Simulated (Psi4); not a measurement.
Intended: HS (SMILES [SH]), doublet, at a GFN2-xTB geometry, MP2/def2-SVP (Psi4).

Here is a job for Psi4.
```
memory 2 GB

molecule mol {
0 2
  S    -0.000000   -0.000000   -0.078263
  H     0.000000    0.000000    1.252213

set basis def2-svp
set reference uhf

energy('mp2')
print_variables()
```

What the program printed (banner, timings and long lists left out):

```
Traceback (most recent call last):
  File "psi4", line 375, in <module>

  File "<string>", line 15
SyntaxError: '{' was never closed

!--------------------------------!
!                                !
!  '{' was never closed          !
!                                !
!--------------------------------!
```

**Question.** Find the mistake and give the fix.

**Answer.** The molecule block isn't closed. The program stops before any SCF cycle: `SyntaxError: '{' was never closed`. Mend: close it with }.
```diff
+}
```
The mended run converges to -398.07899 Eh.
